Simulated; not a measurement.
A set of 12 reactions (redistribution), with CCSD(T)/CBS values in kJ/mol:

```tsv
reaction	ΔE
`O=CBBr` + `CO[Si]Cl` → `O=CBCl` + `CO[Si]Br`	-5.9
`N[SiH2][NH][GeH2][NH2]` + `N[Si@H](Cl)O[Si@@H](N)O` → `[NH2][GeH2][O][SiH](N)Cl` + `N[SiH2]N[SiH](N)O`	8.9
`[BH2][AlH][SiH3]` + `[SiH3][Ga]1[CH2][CH2]1` → `[SiH3][BH][AlH][SiH3]` + `[CH2]1[CH2][GaH]1`	79.5
`B[SiH](O)OC` + `CC[SiH](Cl)OC` → `CO[Si@H](O)C[Si@@H](Cl)OC` + `BC`	-104.1
`C[SiH2][SiH2][AlH2]` + `OC1([SeH])CC1` → `C[SiH2][SiH2][SeH]` + `O[C]1([AlH2])CC1`	-76.2
`[NH2][GaH][SiH2]O` + `O[SiH](O)/C=C/[SiH3]` → `O[SiH2]/C=C\[SiH](O)O` + `[NH2][GaH][SiH3]`	-22.4
`[CH3][Y]([NH2])[NH2]` + `ClC[SiH2][SeH]` → `[NH2][Y]([NH2])[Cl]` + `CC[SiH2][SeH]`	-288.0
`N[SiH2]C[SeH]` + `S[SiH2][SnH3]` → `N[SiH2][SnH3]` + `S[SiH2]C[SeH]`	14.4
`C[Si](N)(O)[SiH3]` + `CBF` → `C[SiH](O)[SiH3]` + `NCBF`	159.8
`CBC(C)F` + `B1[NH][AlH][SiH2]1` → `BC(C)F` + `C[N]1B[SiH2][AlH]1`	87.7
`C[B]([GaH2])CO` + `C[SiH2]F` → `F[SiH2][GaH2]` + `CB(C)CO`	4.4
`[CH3][In]([F])[O][SiH3]` + `CBOCO` → `OCOB[SiH3]` + `C[O][In]([CH3])[F]`	238.2
```

Isolated molecules relaxed with PBE0-D4/def2-TZVP; ΔE leaves out vibrations. CCSD(T)/CBS is the MP2 limit (def2-TZVPP, def2-QZVPP) plus CCSD(T) − MP2 in def2-TZVPP, frozen cores. This one scheme is used for every species. Double bonds are as drawn, so ΔE can hold a change between cis and trans. DFT in def2-TZVPP. B3LYP here is the variant with VWN-RPA as its local correlation; programs differ in this. def2 core potentials past Kr. For Br, Ga, Ge, In, Se, Sn, Y outer-core shells are correlated without core-valence functions, which leaves a few kJ/mol of doubt a bond. Scalar relativity is left out up to krypton. One conformer a species, not always the lowest. Close contacts that the SMILES don't draw, and that count in the energies: O···Ga 2.33 Å in `C[B]([GaH2])CO`.

(1) Give the mean, mean absolute and largest difference (level minus CCSD(T)/CBS, kJ/mol) for: PBE-D4, r2SCAN-D4, B3LYP-D4, ωB97X-V, ωB97M-V, PBE, r2SCAN, B3LYP, HF/def2-TZVPP, SCS-MP2/def2-TZVPP, MP2/def2-QZVPP, HF/CBS(def2), MP2/CBS(def2), CCSD/CBS(def2). (Estimate.)

The largest T1 diagnostic in the set is 0.016, for `[SiH3][Ga]1[CH2][CH2]1` (customary mark 0.02).

CCSD(T)/CBS is a level of theory with its own doubt, and the functionals carry their triple-zeta basis error, so these figures describe this set and don't rank the functionals.

Results:

(1) The program gave:
```
             level  mean  mean absolute  largest
            PBE-D4  -2.1            9.1    -29.6
         r2SCAN-D4  -1.9            3.8     -7.2
          B3LYP-D4  -0.9            4.9     21.6
           ωB97X-V  -4.3            5.2    -23.7
           ωB97M-V  -2.3            2.8     -7.6
               PBE  -1.3            9.0    -26.8
            r2SCAN  -1.6            3.4     -6.8
             B3LYP   0.4            5.2     17.1
     HF/def2-TZVPP  -1.1           10.2     21.9
SCS-MP2/def2-TZVPP  -0.9            3.1    -11.5
    MP2/def2-QZVPP  -0.4            4.4     13.5
      HF/CBS(def2)  -1.0           10.9     24.6
     MP2/CBS(def2)   0.0            4.5     14.1
    CCSD/CBS(def2)  -0.2            2.3     -6.7
```

Wall-clock times of runs on species here (6 to 20 atoms): PBE-D4/def2-TZVPP single point (48 runs), 1.2 to 63 s each on 2 to 4 threads, plus one NVIDIA H100 GPU for 10 of the runs; r2SCAN-D4/def2-TZVPP single point (48 runs), 1.9 to 48 s each on 2 to 4 threads, plus one NVIDIA H100 GPU for 10 of the runs; wB97X-V/def2-TZVPP single point (48 runs), 3.5 to 22 s each on 2 to 4 threads, plus one NVIDIA H100 GPU for 10 of the runs; wB97M-V/def2-TZVPP single point (48 runs), 3.8 to 30 s each on 2 to 4 threads, plus one NVIDIA H100 GPU for 10 of the runs; PBE0-D4/def2-TZVP relaxation (48 runs), 9.5 s to 3 min each on 2 to 4 threads, plus one NVIDIA H100 GPU for 11 of the runs; PBE0-D4/def2-TZVP vibrational analysis (25 runs), 38 s to 4.5 min each on 2 to 4 threads, plus one NVIDIA H100 GPU for 2 of the runs. They ran on various AMD EPYC, Arm Neoverse and Intel Xeon processors (where recorded). Some hosts and some GPUs were shared, so the times are rough. The program was a development build.
